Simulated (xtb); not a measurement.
C5H5Ga, singlet, geometry from GFN2-xTB (such geometries of metal compounds can be far from the true shape). Base run: GFN2-xTB (xtb 6.7.1).

xtb was given this input:
```
$ xtb mol.xyz --gfn 2 --json

# file mol.xyz
11

Ga     0.82046811     0.07834816    -0.84393474
C     -0.22664510    -1.09131291     1.11797043
C     -1.23694331    -0.96981387     0.14704436
C     -1.52780411     0.39740014    -0.00880099
C     -0.69726776     1.12088583     0.86580735
C      0.10689274     0.20081057     1.56219039
H      0.14049946    -2.01641121     1.53457804
H     -1.77666302    -1.78585216    -0.30787105
H     -2.32860640     0.80860100    -0.60360638
H     -0.75256370     2.18150219     1.05606823
H      0.77342765     0.43554862     2.37753887
```

Variants of this job, named by their change:

```csv
change,ΔE vs base (kJ/mol),HOMO-LUMO gap (eV),dipole (D),G_solv (kcal/mol),SCF cycles
base,0.00,5.05,2.90,-,10
alpb = ether,___,___,___,___,10
etemp = 10000,-47.2,5.41,1.83,-,10
gbsa = methanol,-22.96,5.20,3.15,-5.66,10
gbsa = water,-10.09,5.20,3.17,-2.61,10
```

### Question
Complete the blanks.

### Answer

- alpb = ether, ΔE vs base (kJ/mol): -29.4
- alpb = ether, HOMO-LUMO gap (eV): 5.17
- alpb = ether, dipole (D): 3.11
- alpb = ether, G_solv (kcal/mol): -7.14

ALPB and GBSA are two models with their own fitted parameters for each solvent, which aren't always the measured dielectric constant.
